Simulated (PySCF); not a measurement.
Intended: BF2I (SMILES FB(F)I), singlet, geometry from GFN2-xTB (core potentials on I), PBE0/def2-SVP (PySCF).

Input for PySCF:
```python
from pyscf import gto, scf, dft

mol = gto.M(
    atom='''
B    -0.99318531    0.58081589   -0.59232588
F    -2.17850459    0.03723012   -0.63419204
F    -0.86903896    1.75669555   -1.14379190
I     0.61120412   -0.35942284    0.35780160
''',
    basis='def2-svp',
    ecp={'I': 'def2-svp'},
    verbose=3,
)

mf = dft.RKS(mol)
mf.xc = '0.25*HF + PBE, PBE'
mf.kernel()
```

It wrote (shortened):

```
converged SCF energy = -533.345241420852
```

### Question
Find the mistake and give the fix.

### Answer
The exchange weights add up to more than one. The run ends without an error, but with the wrong result: -533.34524 Eh against -521.99709 Eh for the correct input (-11.35 Eh). Signs: functional in use 0.25*HF + PBE, PBE in place of pbe0. Mend: '0.25*HF + 0.75*PBE, PBE'.
```diff
 mf = dft.RKS(mol)
-mf.xc = '0.25*HF + PBE, PBE'
+mf.xc = 'pbe0'
 mf.kernel()
```
